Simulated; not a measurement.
`CC(F)[BH][AlH2]` + ethylmethylamine → `CC[N](C)[AlH2]` + `BC(C)F` at 400 K and 1 bar (cleavage of the Al–B bond).

Calculated with an electronic-structure code (gas phase, PBE0-D4/def2-TZVP geometries, no zero-point term in ΔE). CBS: MP2 limit from def2 TZ/QZ plus the TZ coupled-cluster correction, frozen cores. Each species was taken in one conformer, which may not be the lowest. Close contacts that the SMILES don't draw, and that count in the energies: Al···F 2.07 Å in `CC(F)[BH][AlH2]`.

```tsv
species	CCSD(T)/CBS energy (Eh)	H − E (kJ/mol)	S (J/(mol·K))
`CC(F)[BH][AlH2]`	-446.86890	252.6	381.5
`CCNC`	-174.26710	345.0	331.8
`CC[N](C)[AlH2]`	-416.90182	362.9	386.8
`BC(C)F`	-204.26990	230.0	326.9
```

H − E and S are ideal-gas, rigid-rotor, harmonic terms from PBE0-D4/def2-TZVP, for one conformer and one mirror image of each species. 1 Eh = 2625.50 kJ/mol, R = 8.31446 J/(mol·K).

By hand: ΔE, ΔH, ΔS and ΔG.

ΔE = (-416.90182) + (-204.26990) − (-446.86890) − (-174.26710) = -0.03572 Eh = -93.8 kJ/mol. Δ(H − E) = 362.9 + 230.0 − 252.6 − 345.0 = -4.7, so ΔH = -98.5 kJ/mol. ΔS = 386.8 + 326.9 − 381.5 − 331.8 = 0.4 J/(mol·K). ΔG = -98.5 − 400 × (0.4)/1000 = -98.7 kJ/mol.

By hand: the equilibrium constant, and the temperature at which ΔG would vanish if ΔH and ΔS stayed fixed.

log₁₀ K = −ΔG/(RT ln 10) = 12.9. ΔH and −TΔS have one sign here, so there is no such temperature. One of them is within its doubt of zero, so this could turn.

The number of gas molecules stays the same, so ΔS is small and ΔH decides. A doubt of 5 kJ/mol in ΔE shifts log₁₀ K by 0.7 here. Other conformers and mirror images would add mixing entropy, several J/(mol·K) or more a flexible species. These are equilibria of isolated gas molecules and say nothing of rates. Largest T1 diagnostic: 0.012 (customary marks: 0.02 for closed shells, 0.045 for open ones).

Wall-clock times of runs on species here (10 to 15 atoms): PBE0-D4/def2-TZVP relaxation (4 runs), 15 to 32 s each; PBE0-D4/def2-TZVP vibrational analysis (4 runs), 99 s to 3.3 min each. They ran on 2 to 4 threads of AMD EPYC 7R13 or Arm Neoverse V2 (where recorded). Some hosts were shared with other jobs. The program was a development build.
